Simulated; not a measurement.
Values are calculated unless marked as measured or tabulated.
Neutral radon, 86 electrons, occupied as [Xe] 4f14 5d9 6s2 6p6 6d1 (not the ground configuration).

Level of theory: Dirac Kohn-Sham, BLYP, spin-unpolarised, spherical densities, point nucleus; open shells fill j = l - 1/2 first (a radial shooting solver on a logarithmic mesh with Libxc functionals).

Energy parts (eV):
part                       energy
total                  -642752.56
kinetic                 763089.12
electron-nucleus      -1638135.68
Hartree                 243859.11
exchange-correlation    -11565.10

Orbitals (lengths in bohr, moments of r in powers of bohr; <r^-3> diverges for s and p1/2; r(max) is where P^2 peaks):
orbital  occ.  eigenvalue (eV)    r(max)  <r^-3>       <r^4>      <r^2>  small-component weight
1s1/2       2        -98475.42  0.009112       -   2.778e-07  0.0003148                1.09e-01
2s1/2       2        -17923.42   0.05362       -  0.00003898   0.004692                2.54e-02
2p1/2       2        -17241.00   0.03889       -  0.00002274   0.003277                2.55e-02
2p3/2       4        -14488.58   0.04707   27710  0.00003891   0.004452                2.21e-02
3s1/2       2        -4403.087    0.1510       -    0.001397    0.03036                8.61e-03
3p1/2       2        -4094.524    0.1403       -    0.001201    0.02747                8.56e-03
3p3/2       4        -3471.957    0.1568    6675    0.001779    0.03371                7.57e-03
3d3/2       4        -2972.891    0.1212    1179    0.001149    0.02553                7.46e-03
3d5/2       6        -2842.603    0.1257   940.7    0.001290    0.02721                7.20e-03
4s1/2       2        -1057.650    0.3379       -     0.02963     0.1435                3.03e-03
4p1/2       2        -921.8449    0.3347       -     0.03080     0.1446                2.93e-03
4p3/2       4        -765.2983    0.3674    1690     0.04453     0.1742                2.55e-03
4d3/2       4        -546.0738    0.3569   274.7     0.04925     0.1776                2.34e-03
4d5/2       6        -516.9228    0.3666   213.8     0.05477     0.1875                2.25e-03
4f5/2       6        -230.7049    0.3185   49.70     0.06982     0.1935                1.90e-03
4f7/2       8        -223.6567    0.3229   46.87     0.07373     0.1989                1.86e-03
5s1/2       2        -211.2359    0.7197       -      0.6145     0.6585                8.90e-04
5p1/2       2        -161.8880    0.7477       -      0.7805     0.7343                8.02e-04
5p3/2       4        -128.7608    0.8208   355.1       1.154     0.8916                6.79e-04
5d3/2       4         -57.7658    0.9152   44.02       2.415      1.241                4.96e-04
5d5/2       5         -53.1854    0.9413   33.71       2.746      1.321                4.70e-04
6s1/2       2         -27.6748     1.614       -       19.48      3.633                1.86e-04
6p1/2       2         -15.3617     1.814       -       38.73      4.983                1.35e-04
6p3/2       4         -11.0549     2.041   43.79       67.47      6.514                1.03e-04
7s1/2       0          -2.3672     4.558       -        1941      34.55                1.82e-05
7p1/2       0          -0.9350     6.486       -        9637      75.04                7.68e-06
7p3/2       0          -0.7419     7.572   1.962       16200      98.20                5.77e-06
6d3/2       1          -0.5159     4.037  0.7963        8830      59.95                1.37e-05
6d5/2       0          -0.4411     4.467  0.5068       12720      72.66                1.10e-05

The highest occupied level is 6d3/2 at -0.516 eV. The configuration is held as typed, so some empty levels lie below it. Summed over all electrons, <r^2> = 127.6 bohr^2, which gives a Langevin (diamagnetic) susceptibility term of -101 x 10^-6 cm^3/mol.

Run time: the calculation behind this took 0.29 s on one thread (processor not recorded).
